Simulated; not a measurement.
C₄H₁₆F₂MnN₄⁻, that is trans-MnF2(en)2 with one electron more. Total charge -1; quintet. Geometry r2SCAN-D4/def2-SVP, that of the neutral sextet.

```xyz
27

Mn    0.059    0.076    0.221
F     1.754    0.864   -0.448
F    -1.564   -0.639    1.110
N     1.381   -1.310    1.496
C     0.726   -2.620    1.484
C     0.483   -3.083    0.052
N    -0.309   -2.096   -0.673
H     2.275   -1.307    0.999
H     1.563   -0.997    2.450
H     1.294   -3.405    2.022
H    -0.251   -2.481    1.978
H     1.455   -3.211   -0.463
H     0.014   -4.088    0.096
H    -1.190   -1.904   -0.162
H    -0.506   -2.396   -1.626
N    -0.456    1.208   -1.807
C    -0.935    2.557   -1.526
C    -0.335    3.072   -0.223
N    -0.647    2.163    0.881
H     0.580    1.194   -1.812
H    -0.824    0.852   -2.687
H    -0.695    3.291   -2.324
H    -2.038    2.534   -1.440
H     0.764    3.074   -0.321
H    -0.684    4.111   -0.056
H    -1.653    2.035    1.019
H    -0.262    2.505    1.761
```

Single mean-field runs in def2-TZVP are fitted with def2-universal-jkfit. At PBE-D4/def2-TZVP, revPBE-D4/def2-TZVP, r2SCAN-D4/def2-TZVP, PBE0-D4/def2-TZVP the charge -1 quintet is spin-contaminated (final ⟨S²⟩ up to 6.99, 6.00 for a pure state). At PBE-D4/def2-TZVP, revPBE-D4/def2-TZVP, r2SCAN-D4/def2-TZVP, PBE0-D4/def2-TZVP the highest occupied level of the charge -1 quintet lies above zero (up to 2.97 eV). By energy differences it is unbound by 1.27 eV (vertical, against the charge 0 sextet, at revPBE-D4/def2-TZVP) and held by the finite basis.

Problem. Estimate the α-spin orbital energies around the gap (eV) with PBE-D4/def2-TZVP, revPBE-D4/def2-TZVP, r2SCAN-D4/def2-TZVP, PBE0-D4/def2-TZVP.

Solution. 
| orbital | PBE-D4/def2-TZVP | revPBE-D4/def2-TZVP | r2SCAN-D4/def2-TZVP | PBE0-D4/def2-TZVP |
| --- | --- | --- | --- | --- |
| HOMO−5 | -2.31 | -2.22 | -2.72 | -4.07 |
| HOMO−4 | -0.62 | -0.64 | -1.34 | -3.13 |
| HOMO−3 | -0.12 | -0.13 | -0.81 | -2.66 |
| HOMO−2 | -0.07 | -0.07 | -0.74 | -2.58 |
| HOMO−1 | 0.57 | 0.56 | -0.07 | -1.70 |
| HOMO | 1.51 | 1.51 | 0.89 | -0.84 |
| LUMO | 3.11 | 3.17 | 3.71 | 3.83 |
| LUMO+1 | 3.54 | 3.61 | 4.23 | 4.31 |
| LUMO+2 | 3.88 | 3.94 | 4.65 | 4.65 |
| LUMO+3 | 4.17 | 4.23 | 4.88 | 4.90 |
| LUMO+4 | 4.42 | 4.50 | 5.15 | 5.24 |
| LUMO+5 | 4.67 | 4.74 | 5.40 | 5.47 |
| β HOMO | 2.86 | 2.97 | 2.91 | 2.72 |
| β LUMO | 3.17 | 3.31 | 3.64 | 4.02 |

Wall time of the runs with 27 atoms in the input: PBE-D4/def2-TZVP single point, 21 s; PBE0-D4/def2-TZVP single point, 25 s; r2SCAN-D4/def2-TZVP single point, 25 s; revPBE-D4/def2-TZVP single point, 47 s. They ran on one NVIDIA H100 GPU, with 2 threads of AMD EPYC 7R13. Launch command: `dft run in.yaml --threads 2 --pin off --events-out ev --progress --plain --max-ram 32768MiB --backend cuda --devices 0, --max-vram 18GiB`. Each time covers all that its run computed. The hosts and some GPUs were shared with other jobs. The program was a development build.
